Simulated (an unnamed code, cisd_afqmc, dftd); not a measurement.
System: NCO, charge 0, doublet. NCO (SMILES C([O])#N, doublet).
B3LYP-D3(BJ)/def2-TZVP minimum from the unnamed code:
```
C
O 1 1.1754
N 1 1.2216 2 180.00
```
Charge 0, spin multiplicity 2.

Wanted: enthalpy of formation at 298 K (by atomisation, with harmonic B3LYP-D3(BJ) thermal terms and the atoms' measured values of the G2/97 table; no spin-orbit terms), in kcal/mol. Radicals and triplets start from unrestricted determinants; spin-orbit coupling is neglected. Cores are frozen in correlated methods. Rows without X2C or -DK are non-relativistic. AFQMC is phaseless with a CISD trial state; ± is one standard error, without the phaseless bias. Outlying blocks are dropped, and bars are widened where a walk drifts. Over all cases where full CI ran beside it in this data, AFQMC minus full CI had a median of +0.1 mEh and passed +0.4 mEh in a tenth of the cases. CBS(X,Y): correlation extrapolated as X^-3, Hartree-Fock from the larger set (Q,5: extrapolated as (X+1)exp(-9√X)). A bracket is a step between two methods taken in the basis named. Functionals run without relativity, which enters their misses. '+ core + X2C': CCSD(T) terms for core correlation (cc-pwCVTZ) and scalar relativity (cc-pVTZ-DK). The UHF reference of CNO (N#C[O], doublet) is spin-contaminated (<S^2> up to 0.10 over the pure value in the sets run).

Measured: 30.4 kcal/mol, 127.4 kJ/mol (Active Thermochemical Tables 1.112 (ions: stationary electron), as tabulated in the package chemicals); atomic spin-orbit terms, which the calculations lack, would raise the computed values.

```json
[
 {"level": "PBE/def2-TZVPD", "program": "unnamed code", "enthalpy of formation at 298 K (kcal/mol)": "-1.7", "error against that value": "-32.1"},
 {"level": "PBE0-D3(BJ)/def2-TZVPD", "program": "unnamed code + dftd3", "enthalpy of formation at 298 K (kcal/mol)": "22.8", "error against that value": "-7.6"},
 {"level": "PBE0/def2-TZVPD", "program": "unnamed code", "enthalpy of formation at 298 K (kcal/mol)": "23.3", "error against that value": "-7.1"},
 {"level": "CCSD/CBS(cc-pVQZ,cc-pV5Z)", "program": "unnamed code", "enthalpy of formation at 298 K (kcal/mol)": "45.7", "error against that value": "15.3"},
 {"level": "CCSDT(Q)/cc-pVDZ", "program": "unnamed code", "enthalpy of formation at 298 K (kcal/mol)": "65.2", "error against that value": "34.8"},
 {"level": "CCSDT(Q)/cc-pVTZ", "program": "unnamed code", "enthalpy of formation at 298 K (kcal/mol)": "44.7", "error against that value": "14.3"},
 {"level": "AFQMC/CISD/cc-pVDZ", "program": "cisd_afqmc", "enthalpy of formation at 298 K (kcal/mol)": "65.9 ± 0.3", "error against that value": "35.5"},
 {"level": "CCSD(T)/CBS(cc-pVQZ,cc-pV5Z) + [AFQMC/CISD - CCSD(T)]/cc-pVDZ + core + X2C", "program": "unnamed code + cisd_afqmc", "enthalpy of formation at 298 K (kcal/mol)": "30.4 ± 0.3", "error against that value": "0.0"},
 {"level": "CCSD(T)/CBS(cc-pVQZ,cc-pV5Z) + [CCSDT(Q) - CCSD(T)]/cc-pVTZ + core + X2C", "program": "unnamed code", "enthalpy of formation at 298 K (kcal/mol)": "30.2", "error against that value": "-0.2"}
]
```
